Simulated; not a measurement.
Starting geometry of a relaxation: Sn2Br2, start arrangement: two intended bridges, folded.

```xyz
4

Sn    -0.4303    -0.5640    -1.5540
Sn    -0.4303    -0.5640     1.5540
Br     1.8955    -0.5640     0.0000
Br    -1.0350     1.6920     0.0000
```
Charge 0, spin multiplicity 1.

Level of theory: PBE0-D3(BJ)/def2-TZVP with def2 ECPs, restricted.

After 6 energy evaluations the energy has fallen by 4.48 kcal/mol and the atoms keep the folded arrangement, with each Br bridging the two Sn. Against the start: the Sn1–Sn2 distance shortens (3.11 → 2.86 Å). The end point (C2v): minimum.

Final geometry:
```xyz
4

Sn    -0.4617    -0.6010    -1.4279
Sn    -0.4617    -0.6010     1.4279
Br     1.9028    -0.5061     0.0000
Br    -0.9795     1.7080     0.0000
```

Spin–orbit coupling is left out, which matters for heavy atoms.
